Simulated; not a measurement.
`[NH2][GaH][Br]` + `CC(=N)Cl` → `[Cl][GaH][Br]` + `CC(=N)N`  (formal exchange of groups at a Ga–N bond)

Gas-phase electronic energies from the program, PBE0-D4/def2-TZVP geometries. CCSD(T)/CBS is the MP2 limit (def2-TZVPP, def2-QZVPP) plus CCSD(T) − MP2 in def2-TZVPP, frozen cores. Functionals use def2-TZVPP. HSE06 is defined as in plane-wave codes. For Br, Ga outer-core shells are correlated without core-valence functions, which leaves a few kJ/mol of doubt a bond. Scalar relativity is left out up to krypton. One conformer a species, not always the lowest.

```csv
level,ΔE (kJ/mol),difference from CCSD(T)/CBS
PBE-D4,-85.4,-3.0
revPBE-D4,-85.0,-2.6
B97M-V,-94.9,-12.5
PBE0-D4,-95.0,-12.6
ωB97M-V,-91.3,-8.9
PBE-QIDH,-94.9,-12.5
HSE06,-95.4,-13.0
SCS-MP2/def2-TZVPP,-83.3,-0.9
CCSD(T)/def2-TZVPP,-84.5,-2.1
HF/CBS(def2),-112.6,-30.2
CCSD(T)/CBS,-82.4,0
```

Largest T1 diagnostic among the species: 0.012.

In def2-TZVPP, CCSD(T) changes the Hartree–Fock value by +28.7 kJ/mol (the triples alone add +4.3 kJ/mol) and MP2 changes it by +30.3 kJ/mol. From BLYP to BHLYP (50 % exact exchange), in def2-TZVPP and without D4, ΔE moves by −18.5 kJ/mol. Leaving LDA and LC-ωPBE aside and taking each functional with its dispersion term where it has one, the values, not all of them listed here, spread over 19.3 kJ/mol, from BHLYP-D4 to BLYP-D4.

CCSD(T)/CBS has its own doubt, a few kJ/mol and more with outer-core shells, so smaller differences from it don't rank the levels.

Wall-clock times of runs on species here (4 to 10 atoms): BLYP-D4/def2-TZVPP single point (4 runs), 1.1 to 2.3 s each; LC-wPBE/def2-TZVPP single point (3 runs), 2.1 to 3.3 s each; wB97M-V/def2-TZVPP single point (4 runs), 6.5 to 12 s each; PBE0-D4/def2-TZVP vibrational analysis (4 runs), 33 s to 2.1 min each. They ran on 2 threads of Arm Neoverse V1 or Arm Neoverse V2 (where recorded). Some hosts were shared, so the times are rough. The program was a development build.
